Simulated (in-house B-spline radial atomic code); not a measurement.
B3LYP (VWN-RPA) excitations of neutral oganesson

Method: B3LYP (VWN-RPA). Computed with a B-spline radial code for spherical atoms: linear response of the closed shell [Rn] 5f14 6d10 7s2 7p6 with the functional's adiabatic kernel; scalar-relativistic (spin-free one-electron X2C), finite nucleus, no spin-orbit coupling, no double excitations, S, P, D and F terms only; shells from n = 5 respond. Only terms of natural parity with L up to 3 were computed.

Spin-orbit coupling is strong here, so these LS terms don't match observed levels.

Command:
```bash
python run_td.py task.json out
```
Settings (radii: box in bohr, nucleus in fm):
```
Z                        118
electrons                118
configuration            [Rn] 5f14 6d10 7s2 7p6
hamiltonian              x2c
method                   b3lyp
box_radius               75
rms_radius               6.13519
intervals                75
```

Run time, properties included: 13 s on 1 thread of Arm Neoverse N1, with other jobs on the host.

The lowest states, in the order of their Tamm-Dancoff energies; the method's threshold (minus the highest occupied level) is 8.063 eV. Labels give the largest channel, * marks a mixed state, and oscillator strengths are full-response dipole values. Semilocal kernels can invert the small singlet-triplet splittings of Rydberg terms. Energies in eV:

| state | full response | Tamm-Dancoff | oscillator strength |
| --- | --- | --- | --- |
| 7p → 8s 3P | 5.948 | 5.963 | - |
| 7p → 8s 1P | 6.296 | 6.315 | 0.493 |
| 7p → 8p 3S | ? | ? | - |
| 7p → 8p 3D | 7.695 | 7.697 | - |
| 7p → 8p 1D | 7.696 | 7.698 | - |
| 7p → 8p 1S | ? | ? | - |

Q: Where does 7p → 8p 3S lie?

A: At 7.667 eV in full response, 7.670 eV in Tamm-Dancoff.

Q: Where does 7p → 8p 1S lie?

A: At 7.810 eV in full response, 7.821 eV in Tamm-Dancoff.

Q: How large is the singlet-triplet splitting of 7p → 8s (P terms) in Tamm-Dancoff?

A: 0.352 eV, from the unrounded values.

Q: What polarisabilities and dispersion coefficient does the method give?

A: Dipole 45.52 bohr³, quadrupole 420.3 bohr⁵, C6 659.3 hartree·bohr⁶ for two such species. Recommended dipole value: 58 ± 6 bohr³ (Schwerdtfeger and Nagle, table of static dipole polarizabilities (2023 update)), which includes relativity and correlation.
